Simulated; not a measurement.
Results of a calculation; reference values are marked as such.
At2+, 83 electrons, occupied as [Hg] 6p3. Level of theory: scalar-relativistic Kohn-Sham, PW91, spin-polarised, spherical densities, point nucleus; open shells are filled with parallel spins first (spin-orbit coupling, left out, can overturn this in heavy ions) (a radial shooting solver on a logarithmic mesh with Libxc functionals).

X-ray form factor f0, the Fourier transform of the density (f0(0) = 83):

sin(theta)/lambda (1/angstrom)  f0 (electrons)
0.05                                    82.027
0.1                                     79.384
0.15                                    75.714
0.2                                     71.659
0.25                                    67.635
0.3                                     63.824
0.4                                     56.958
0.5                                     51.023
0.6                                     45.944
0.8                                     37.932
1                                       31.823
1.25                                    25.776
1.5                                     21.203
2                                       15.842

Cost: the run behind this took 0.35 s of wall time on one thread of AMD EPYC 7R43. The host was shared with other jobs, which can slow a run.
